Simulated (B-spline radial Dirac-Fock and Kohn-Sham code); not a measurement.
**Form factor and incoherent scattering function of Te⁴⁷⁺**

System: Te⁴⁷⁺, configuration [He] 2s2 2p1.

These are calculated numbers from a radial B-spline solver; the model is Dirac-Fock densities. f₀ is the Fourier transform of the spherical electron density, S the Waller-Hartree incoherent function, and s = sin θ/λ. The electron scattering factor follows from the Mott-Bethe formula f_e = 0.023934 Å⁻¹·(Z − f₀)/s².

```csv
s (Å⁻¹),f₀,S,f_e (Å)
0,5.000,0.000,–
0.08,4.998,0.003,175.773
0.09,4.997,0.004,138.884
0.11,4.996,0.007,92.975
0.14,4.994,0.011,57.400
0.16,4.992,0.014,43.949
0.2,4.987,0.022,28.130
0.24,4.981,0.031,19.537
0.29,4.973,0.045,13.383
0.35,4.961,0.066,9.191
0.43,4.941,0.098,6.091
0.52,4.914,0.143,4.168
0.63,4.874,0.207,2.842
0.76,4.819,0.297,1.955
0.93,4.732,0.434,1.308
1.12,4.619,0.608,0.904
1.36,4.455,0.853,0.615
1.65,4.231,1.169,0.420
1.99,3.946,1.544,0.290
2.42,3.569,1.989,0.198
2.93,3.134,2.440,0.136
3.55,2.662,2.856,0.094
4.3,2.207,3.199,0.064
```

f₀ starts at the number of electrons, 5, and has fallen to half at s ≈ 3.82 Å⁻¹. The sum of ⟨r²⟩ over the electrons is 0.04388 bohr². For an ion f_e diverges as s goes to zero, because of the net charge.
